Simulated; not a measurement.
Reactions of C3H9AlSi (`C=C(C)[SiH2][AlH2]`).

Program: an electronic-structure code. Geometries: PBE0-D4/def2-TZVP. ΔE: electronic, gas phase. CCSD(T)/CBS is the MP2 limit (def2-TZVPP, def2-QZVPP) plus CCSD(T) − MP2 in def2-TZVPP, frozen cores. This one scheme is used for every species. Triplets are unrestricted, without spin–orbit coupling. Elements past krypton have def2 core potentials. For Te outer-core shells are correlated without core-valence functions, which leaves a few kJ/mol of doubt a bond. Each species was taken in one conformer, which may not be the lowest. Close contacts that the SMILES don't draw, and that count in the energies: Al···Te 2.86 Å in `O=C[Te][SiH2][AlH2]`; Cl···Al 2.61 Å in `[AlH2][NH][SiH2]CCl`; Al···Cl 2.59 Å in `C=C(Cl)[SiH2][AlH2]`.

| reaction | MP2/CBS(def2) (kJ/mol) |
| --- | --- |
| `C=C(C)[SiH2][AlH2]` → `C=C[SiH2][AlH2]` + `[CH2]` (triplet) | 461 |
| `C=C(C)[SiH2][AlH2]` + `O=C[TeH]` → `O=C[Te][SiH2][AlH2]` + propene | -106 |
| `C=C(C)[SiH2][AlH2]` + silanol → `C=C(C)O[SiH3]` + `[AlH2][SiH3]` | 62 |
| `C=C(C)[SiH2][AlH2]` + H₂ → `C=C(C)[SiH3]` + `[AlH3]` | -16 |
| `C=C(C)[SiH2][AlH2]` + `CS[Si]S` → `CS[Si]SC` + `C=C[SiH2][AlH2]` | 47 |
| `C=C(C)[SiH2][AlH2]` + `N[SiH2]CCl` → `[AlH2][NH][SiH2]CCl` + `C=C(C)[SiH3]` | -129 |
| `C=C(C)[SiH2][AlH2]` → `C[Si]1([AlH2])CC1` | -30 |
| `C=C(C)[SiH2][AlH2]` + H–F → `F[SiH2][AlH2]` + propene | -113 |
| `C=C(C)[SiH2][AlH2]` + SiH₄ → `C=C(C)[SiH2][SiH3]` + `[AlH3]` | 1 |
| `C=C(C)[SiH2][AlH2]` + HCl → `C=C(Cl)[SiH2][AlH2]` + CH₄ | -7 |

**Question.** Give the CCSD(T)/CBS values in the same order. (Best estimate.)

**Answer.** The calculation gave: 446, -97, 55, -15, 45, -120, -16, -117, 3, -4 kJ/mol.

Largest T1 diagnostic: 0.016, for `O=C[TeH]`.

Wall times of runs on species here (2 to 15 atoms): PBE0-D4/def2-TZVPP single point (24 runs), 0.05 to 4.8 s each; PBE0-D4/def2-TZVP vibrational analysis (21 runs), 0.15 s to 4.9 min each. They ran on 2 to 4 threads of various AMD EPYC, Arm Neoverse and Intel Xeon processors (where recorded). Some hosts were shared with other jobs. The program was a development build.
